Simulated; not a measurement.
Gas-phase electronic energies from the program, PBE0-D4/def2-TZVP geometries. CCSD(T)/CBS adds triple-zeta CCSD(T) − MP2 to the extrapolated MP2 energy (def2 sets, frozen cores). This one scheme is used for every species. DFT in def2-TZVPP. B3LYP here is the variant with VWN-RPA as its local correlation; programs differ in this. Elements past krypton have def2 core potentials. For Sn outer-core shells are correlated without core-valence functions, which leaves a few kJ/mol of doubt a bond. One conformer a species, not always the lowest.

Consider the ligand exchange at the Sn–O bond: `FC(F)(F)[O][SnH3]` + NH₃ → `[NH2][SnH3]` + `OC(F)(F)F`.

`FC(F)(F)[O][SnH3]`:

Cartesian coordinates in Å:
```
F 1.592 1.636 1.279
C 1.139 0.712 0.432
F 0.953 1.329 -0.767
F 2.141 -0.167 0.234
O 0.046 0.149 0.881
Sn -1.259 -0.769 -0.346
H -2.185 0.476 -1.031
H -0.327 -1.645 -1.460
H -2.099 -1.720 0.778
```

NH₃:

Z-matrix (Å, degrees):
```
N
H 1 1.013
H 1 1.013 2 107.1
H 1 1.013 2 107.1 3 -114.5
```

`[NH2][SnH3]`:

```xyz
7

N    -1.032   -0.758    0.108
Sn    0.484    0.579   -0.107
H    -0.962   -1.540   -0.531
H    -1.091   -1.140    1.043
H     0.398    1.127   -1.719
H     0.169    1.825    1.012
H     2.034   -0.093    0.195
```

`OC(F)(F)F`:

Cartesian coordinates in Å:
```
O -0.493 -0.785 0.574
C 0.248 0.170 -0.005
F 0.596 -0.149 -1.259
F 1.346 0.338 0.707
F -0.399 1.341 -0.076
H -1.298 -0.915 0.060
```

```json
{"level": "B97M-V", "ΔE (kJ/mol)": "57.3"}
{"level": "B3LYP-D4", "ΔE (kJ/mol)": "57.0"}
{"level": "B2PLYP", "ΔE (kJ/mol)": "52.8"}
{"level": "r2SCAN", "ΔE (kJ/mol)": "54.4"}
```

**Question.** What does CCSD(T)/CBS give? (Estimate.)

**Answer.** The program gave: +54.5 kJ/mol. The listed levels differ from it by 2.8, 2.5, -1.7, -0.1 kJ/mol.

**Question.** What do rigid-rotor, harmonic-oscillator terms from PBE0-D4/def2-TZVP frequencies (298.15 K, 1 bar) make of the CCSD(T)/CBS value? (Best estimate.)

**Answer.** Computed: ΔZPE = +2.1 kJ/mol, ΔH = +53.7 kJ/mol, ΔS = 11 J/(mol·K), ΔG = +50.4 kJ/mol. Modes under 50 cm⁻¹ make the entropy rough.

Largest T1 diagnostic among the species: 0.013.

Leaving LDA and LC-ωPBE aside and taking each functional with its dispersion term where it has one, the values, not all of them listed here, spread over 10.3 kJ/mol, from PBE-QIDH to BLYP-D4. LDA lies −3.3 kJ/mol from PBE without D4. The D4 term adds +3.9 kJ/mol with B3LYP and +2.3 kJ/mol with PBE0; it sums over pairs of atoms, weighted by their polarisabilities, and B3LYP, whose exchange is more repulsive, gets the larger term. In def2-TZVPP, CCSD(T) changes the Hartree–Fock value by −3.2 kJ/mol (the triples alone add +0.0 kJ/mol) and MP2 changes it by −3.6 kJ/mol.

CCSD(T)/CBS has its own doubt, a few kJ/mol and more with outer-core shells, so smaller differences from it don't rank the levels.

Wall times of runs on species here (4 to 9 atoms): LC-wPBE/def2-TZVPP single point, 0.75 s on 2 threads; PBE0-D4/def2-TZVPP single point (4 runs), 0.46 to 3.5 s each on 2 to 4 threads; B3LYP-D4/def2-TZVPP single point (4 runs), 0.83 to 5.5 s each on 2 to 4 threads; B97M-V/def2-TZVPP single point (4 runs), 1.2 to 8 s each on 2 to 4 threads; CCSD(T)/def2-TZVPP single point (4 runs), 1.6 s to 6.6 min each on 2 to 4 threads; PBE0-D4/def2-TZVP vibrational analysis (4 runs), 7.5 s to 2.8 min each on 2 to 4 threads. They ran on AMD EPYC 7R13 or Arm Neoverse V1 (where recorded). Some hosts were shared, so the times are rough. The program was a development build.
